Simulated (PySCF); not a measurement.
PySCF input for Al2(mu-NH2)2(H)4 (Al2H8N2), SMILES [NH2][AlH2].[NH2][AlH2] (of the two monomers; the molecule is their bridged dimer), neutral, multiplicity 1, IEF-PCM-PBE0/def2-SVP. Coordinates come from a PBE0-D3(BJ)/def2-SVP optimisation. The isomer is the one that the SMILES or the coordinates give; other isomers of the formula were not compared.

```python
import numpy as np
from pyscf import gto, scf, dft
from pyscf.solvent import pcm

mol = gto.M(
    atom='''
    Al   -0.00000000   -0.00000000   -1.42274571
    Al    0.00000000    0.00000000    1.42274572
    N     0.00000000   -1.36287544   -0.00000000
    H     0.81692898   -1.97494364   -0.00000001
    H    -0.81692898   -1.97494364   -0.00000001
    H    -1.40533992    0.00000001   -2.17724110
    H     1.40533992    0.00000001   -2.17724110
    N    -0.00000000    1.36287544   -0.00000000
    H     0.81692898    1.97494364    0.00000001
    H    -0.81692898    1.97494364    0.00000001
    H    -1.40533992   -0.00000001    2.17724110
    H     1.40533992   -0.00000001    2.17724110
    ''',
    basis='def2-SVP',
    charge=0,
    spin=0,
    max_memory=1600,
    verbose=3,
)
mf = dft.RKS(mol, xc='pbe0').density_fit(auxbasis='def2-universal-jkfit')
mf.grids.level = 3
mf.conv_tol = 1e-9
mf.max_cycle = 100
mf.kernel()
res = {}
for name, eps in {'water': 78.355, 'N,N-dimethylformamide': 37.219, 'cyclohexanone': 15.619}.items():
    s = mf.PCM()
    s.with_solvent.method, s.with_solvent.eps, s.with_solvent.lebedev_order = 'IEF-PCM', eps, 29
    s.kernel(mf.make_rdm1())
    res[name] = (s.e_tot, eps, s.dip_moment(), s.mo_energy, s.converged)
    print(f'{name}: electrostatic solvation free energy {(s.e_tot - mf.e_tot) * 627.509474:.3f} kcal/mol')
```

Output:

```
converged SCF energy = -598.702399599021

WARN: PCM is an experimental feature. It is still in testing.
Features and APIs may be changed in the future.

converged SCF energy = -598.718278522832
Dipole moment(X, Y, Z, Debye):  0.00000, -0.00000,  0.00000
water: electrostatic solvation free energy -9.964 kcal/mol

WARN: PCM is an experimental feature. It is still in testing.
Features and APIs may be changed in the future.

converged SCF energy = -598.717923437076
Dipole moment(X, Y, Z, Debye):  0.00000,  0.00000,  0.00000
N,N-dimethylformamide: electrostatic solvation free energy -9.741 kcal/mol

WARN: PCM is an experimental feature. It is still in testing.
Features and APIs may be changed in the future.

converged SCF energy = -598.717016369128
Dipole moment(X, Y, Z, Debye):  0.00000, -0.00000,  0.00000
cyclohexanone: electrostatic solvation free energy -9.172 kcal/mol
```

Self-consistency was reached.
